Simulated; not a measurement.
## Molecular dynamics of H14CO7

Input file:

```yaml
accuracy: low
crystal:
  lattice:
    - [6.223084, 0.0, 0.0]
    - [0.0, 6.223084, 0.0]
    - [0.0, 0.0, 6.223084]
  atoms:
    - { symbol: O, position: [0.52663718, 0.05976356, 0.54467196] }
    - { symbol: H, position: [0.4497981, -0.07176161, 0.58593813] }
    - { symbol: H, position: [0.44188625, 0.17353417, 0.6197427] }
    - { symbol: O, position: [0.27112252, 0.33168135, 0.7857487] }
    - { symbol: H, position: [0.24169488, 0.46237178, 0.70094906] }
    - { symbol: H, position: [0.13498528, 0.24930128, 0.78693981] }
    - { symbol: O, position: [0.89940272, 0.07209913, 0.80090496] }
    - { symbol: H, position: [0.89648164, -0.05702636, 0.8940174] }
    - { symbol: H, position: [0.76249366, 0.07115767, 0.71895737] }
    - { symbol: O, position: [0.40634164, 0.89407141, 0.11968353] }
    - { symbol: H, position: [0.43736938, 0.97759352, 0.25072388] }
    - { symbol: H, position: [0.25012175, 0.88218997, 0.11213973] }
    - { symbol: O, position: [0.95630172, 0.70295288, 0.04949153] }
    - { symbol: H, position: [0.82985445, 0.62512738, 0.11545785] }
    - { symbol: H, position: [1.03781286, 0.58798628, -0.02113535] }
    - { symbol: O, position: [0.60621855, 0.51758859, 0.22051726] }
    - { symbol: H, position: [0.50891838, 0.63959196, 0.18364148] }
    - { symbol: H, position: [0.5551005, 0.40070021, 0.12945648] }
    - { symbol: O, position: [0.20967254, 0.71893736, 0.57606642] }
    - { symbol: C, position: [0.04167801, 0.80436109, 0.51745641] }
    - { symbol: H, position: [0.04365939, 0.95611856, 0.4225541] }
    - { symbol: H, position: [-0.11518859, 0.71881201, 0.52996009] }
basis:
  ecutwfc: 420.0
kpoints:
  mp_grid: { grid: [1, 1, 1] }
hamiltonian:
  xc: pbe
scf:
  occupations: { method: fermi_dirac, width: 0.02 }
  lower_state_search: "off"
md:
  timestep: 0.5
  n_steps: 300
  ensemble: nvt_langevin
  temperature: 500.0
  initial_velocities: maxwell_boltzmann
  seed: 243494
  friction: 0.02
```

Launched with:

```bash
$ dft run input.yaml --threads 1 --pin off --max-ram 3072MiB --backend cpu --events-out ev --progress --plain --runs-dir out
```

It starts from a partly relaxed structure (largest force component 0.59 eV/Å).

Output, in part (step lines):

```
md step     0: t =     0.00 fs  T =   477.3 K  F+E_penalty+E_count = -4447.00463592 eV  E_kin = 1.357230 eV  (9 SCF iters)
md step     1: t =     0.50 fs  T =   464.4 K  F+E_penalty+E_count = -4446.98433505 eV  E_kin = 1.320624 eV  (8 SCF iters)
md step     2: t =     1.00 fs  T =   442.1 K  F+E_penalty+E_count = -4446.90821385 eV  E_kin = 1.257195 eV  (8 SCF iters)
md step     3: t =     1.50 fs  T =   410.5 K  F+E_penalty+E_count = -4446.79749719 eV  E_kin = 1.167229 eV  (8 SCF iters)
md step     4: t =     2.00 fs  T =   391.6 K  F+E_penalty+E_count = -4446.68422337 eV  E_kin = 1.113579 eV  (8 SCF iters)
md step     5: t =     2.50 fs  T =   334.4 K  F+E_penalty+E_count = -4446.59651446 eV  E_kin = 0.951024 eV  (6 SCF iters)
md step     6: t =     3.00 fs  T =   332.2 K  F+E_penalty+E_count = -4446.54403282 eV  E_kin = 0.944596 eV  (6 SCF iters)
md step     7: t =     3.50 fs  T =   317.6 K  F+E_penalty+E_count = -4446.51038787 eV  E_kin = 0.903167 eV  (6 SCF iters)
[... lines left out ...]
md step   300: t =   150.00 fs  T =   578.9 K  F+E_penalty+E_count = -4445.91529318 eV  E_kin = 1.646262 eV  (8 SCF iters)
```

The steps, from the saved trajectory:

```json
{"time (fs)": "0.0", "T (K)": "477", "potential energy less start (eV)": "0.000"}
{"time (fs)": "5.0", "T (K)": "286", "potential energy less start (eV)": "0.611"}
{"time (fs)": "10.0", "T (K)": "317", "potential energy less start (eV)": "0.608"}
{"time (fs)": "15.0", "T (K)": "197", "potential energy less start (eV)": "0.900"}
{"time (fs)": "20.0", "T (K)": "377", "potential energy less start (eV)": "0.730"}
{"time (fs)": "25.0", "T (K)": "292", "potential energy less start (eV)": "0.962"}
{"time (fs)": "30.0", "T (K)": "501", "potential energy less start (eV)": "0.778"}
{"time (fs)": "35.0", "T (K)": "400", "potential energy less start (eV)": "1.011"}
{"time (fs)": "40.0", "T (K)": "350", "potential energy less start (eV)": "1.090"}
{"time (fs)": "45.0", "T (K)": "349", "potential energy less start (eV)": "1.185"}
{"time (fs)": "50.0", "T (K)": "443", "potential energy less start (eV)": "1.037"}
{"time (fs)": "55.0", "T (K)": "345", "potential energy less start (eV)": "1.254"}
{"time (fs)": "60.0", "T (K)": "423", "potential energy less start (eV)": "1.045"}
{"time (fs)": "65.0", "T (K)": "282", "potential energy less start (eV)": "1.214"}
{"time (fs)": "70.0", "T (K)": "438", "potential energy less start (eV)": "0.889"}
{"time (fs)": "75.0", "T (K)": "338", "potential energy less start (eV)": "1.149"}
{"time (fs)": "80.0", "T (K)": "424", "potential energy less start (eV)": "0.874"}
{"time (fs)": "85.0", "T (K)": "366", "potential energy less start (eV)": "0.902"}
{"time (fs)": "90.0", "T (K)": "404", "potential energy less start (eV)": "0.867"}
{"time (fs)": "95.0", "T (K)": "363", "potential energy less start (eV)": "1.007"}
{"time (fs)": "100.0", "T (K)": "405", "potential energy less start (eV)": "0.975"}
{"time (fs)": "105.0", "T (K)": "419", "potential energy less start (eV)": "1.082"}
{"time (fs)": "110.0", "T (K)": "517", "potential energy less start (eV)": "0.788"}
{"time (fs)": "115.0", "T (K)": "455", "potential energy less start (eV)": "0.789"}
{"time (fs)": "120.0", "T (K)": "500", "potential energy less start (eV)": "0.931"}
{"time (fs)": "125.0", "T (K)": "444", "potential energy less start (eV)": "1.164"}
{"time (fs)": "130.0", "T (K)": "496", "potential energy less start (eV)": "1.073"}
{"time (fs)": "135.0", "T (K)": "396", "potential energy less start (eV)": "1.366"}
{"time (fs)": "140.0", "T (K)": "491", "potential energy less start (eV)": "1.153"}
{"time (fs)": "145.0", "T (K)": "521", "potential energy less start (eV)": "1.230"}
{"time (fs)": "150.0", "T (K)": "579", "potential energy less start (eV)": "1.089"}
```

The run went to its last step. The mean temperature of the second half is 14 % below the set value. A run of 0.15 ps of so small a system gives no equilibrium averages. Limits of this set-up: coarse k mesh, low accuracy level.

Mean squared displacements from the first frame to the last, about the centre of mass: O 0.18 Å², H 0.22 Å², C 0.06 Å².

Last frame:

```xyz
22
Lattice="6.2231 0.0000 0.0000 0.0000 6.2231 0.0000 0.0000 0.0000 6.2231" Properties=species:S:1:pos:R:3
O 3.331 0.514 3.371
H 2.853 -0.187 3.814
H 3.037 1.266 3.865
O 1.523 2.202 5.408
H 1.643 2.890 4.740
H 0.799 1.610 5.131
O 5.657 0.570 5.012
H 5.418 -0.032 5.752
H 4.980 0.431 4.285
O 3.033 5.293 0.502
H 2.852 5.747 1.363
H 2.222 5.663 0.042
O 5.875 4.305 0.701
H 5.057 3.856 1.007
H 6.196 3.598 0.052
O 3.490 2.675 1.232
H 3.222 3.534 0.895
H 2.880 2.036 0.905
O 1.438 4.487 3.721
C 0.507 5.044 3.183
H 0.573 5.787 2.408
H -0.504 4.607 3.323
```

The run took 5 min on 1 thread of Arm Neoverse V2, with other jobs on the host, peak memory 0.33 GiB.
